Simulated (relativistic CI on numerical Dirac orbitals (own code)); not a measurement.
# Crystal-field levels of Cf⁵⁺, 5f7

Calculated by Dirac-Coulomb-Breit CI, separate exchange-only KLI orbitals for each configuration, a model potential for QED, valence Slater integrals scaled by 0.8, one configuration in a parametric crystal field (own radial code).

Field parameters in Wybourne normalisation; cubic f-shell fields have B⁴₄ = √(5/14) B⁴₀ and B⁶₄ = −√(7/2) B⁶₀. The field is a parameter set, without covalency.

S and J are read from ⟨S²⟩ = S(S + 1) and ⟨J²⟩ = J(J + 1) of each level; they are not fictitious spins.

C2v, B20 = -320, B22 = -990, B40 = 1630, B42 = -2510, B44 = -950, B60 = -1440, B62 = -1350, B64 = -500, B66 = 2850 cm⁻¹, the lowest 10 levels:

```
E (cm⁻¹)  Degeneracy     S     J
     0.0           2  3.19  3.50
    39.9           2  3.20  3.50
    66.4           2  3.20  3.50
    76.0           2  3.20  3.50
   17607           2  1.96  3.54
   17861           2  1.97  3.54
   18659           2  2.00  3.52
   18818           2  1.99  3.53
   23393           2  2.27  2.65
   23528           2  2.28  2.91
```

Principal g values of the ground doublet: 0.12, 0.53, 12.85.

Oh, B40 = 5280, B60 = 1240 cm⁻¹, the lowest 16 levels:

```tsv
E (cm⁻¹)	Degeneracy	Irrep	S	J
0.0	2	Γ7	3.19	3.50
31.7	4	Γ8	3.20	3.50
62.3	2	Γ6	3.20	3.50
17531	2	Γ7	1.97	3.53
18070	4	Γ8	1.97	3.53
19161	2	Γ6	2.02	3.54
23192	2	Γ7	2.27	2.63
23803	4	Γ8	2.28	2.80
24653	2	Γ7	2.23	3.52
24748	2	Γ6	2.18	3.60
24940	4	Γ8	2.20	3.61
25682	4	Γ8	2.10	4.35
26277	4	Γ8	2.12	4.36
26769	2	Γ6	2.09	4.54
26966	4	Γ8	2.30	2.38
28085	2	Γ6	2.05	8.13
```

Principal g values of the ground doublet: 5.69, 5.69, 5.69.

The next free-ion level lies 18314 cm⁻¹ above the lowest; the field splits the ground level into components whose J stays near 7/2 as long as their spread is small against that gap.

Levels of this model without a field, named by their leading LS term (the scale mimics covalency, so terms lie below those of the real free ion): ⁸S°7/2 0, ⁴D°7/2 18314, ⁶P°5/2 23830, ⁶I°7/2 24970, ⁶I°9/2 26178, ⁶P°3/2 27048, ⁶I°17/2 28384, ⁶I°11/2 29345 cm⁻¹.
